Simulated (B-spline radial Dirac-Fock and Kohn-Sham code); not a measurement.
## Es³⁺: non-radiative channels of the 4p3/2 vacancy

System: Es³⁺ in the configuration 1s2 2s2 2p6 3s2 3p6 3d10 4s2 4p6 4d10 4f14 5s2 5p6 5d10 5f10 6s2 6p6.

Input file task.json (cfg lists n, l and occupation; rrms is the nuclear radius in fm):

```json
{"items": [{
  "Z": 99,
  "q": 3,
  "cfg": [[1, 0, 2], [2, 0, 2], [2, 1, 6], [3, 0, 2], [3, 1, 6], [3, 2, 10], [4, 0, 2], [4, 1, 6], [4, 2, 10], [4, 3, 14], [5, 0, 2], [5, 1, 6], [5, 2, 10], [5, 3, 10], [6, 0, 2], [6, 1, 6]],
  "A": 252,
  "rrms": 5.8505,
  "do": ["binding", "quiet", "decay"],
  "holes": ["K", "L1", "L2", "L3", "M1", "M2", "M3", "M4", "M5", "N1", "N2", "N3", "N4", "N5", "N6", "N7"]
}]}
```

Launch: `python xray_run.py task.json out`

Level of theory: a relativistic independent-particle model: LDA orbitals of the hole state, radiative multipoles to third order, Auger rates from the Coulomb interaction with a continuum orbital, Dirac-Fock energies; a radial atomic solver. Kinetic energies are configuration averages from the vacuum level; the two-hole energies are estimated from single-hole states.

```
transition  kinetic energy (eV)  width (meV)  share (%)
   N3-N5O3                40.13         1410       15.3
   N3-N4O4                100.3          207        2.2
   N3-N4O5                113.6          302        3.3
   N3-N5O4                162.7         1300       14.1
   N3-N5O5                177.1         1550       16.9
   N3-N5P1                256.8          248        2.7
   N3-N5P2                284.7          229        2.5
   N3-N7O1                289.1          262        2.8
   N3-N6O3                445.7          547        5.9
   N3-N7O3                462.7          663        7.2
```

Coster-Kronig rates are the weakest part of this model and often come out 1.5 to 2.5 times too large. The listed channels hold 73 % of the non-radiative rate. Summed by principal shells, of 9.22 eV in all: NNO 80.3 %, NNP 11.2 %, NOO 6.7 %, NOP 1.1 %, NNN 0.7 %.

Values without a named source are computed, but for edge energies of neutral atoms, which are taken from tables.
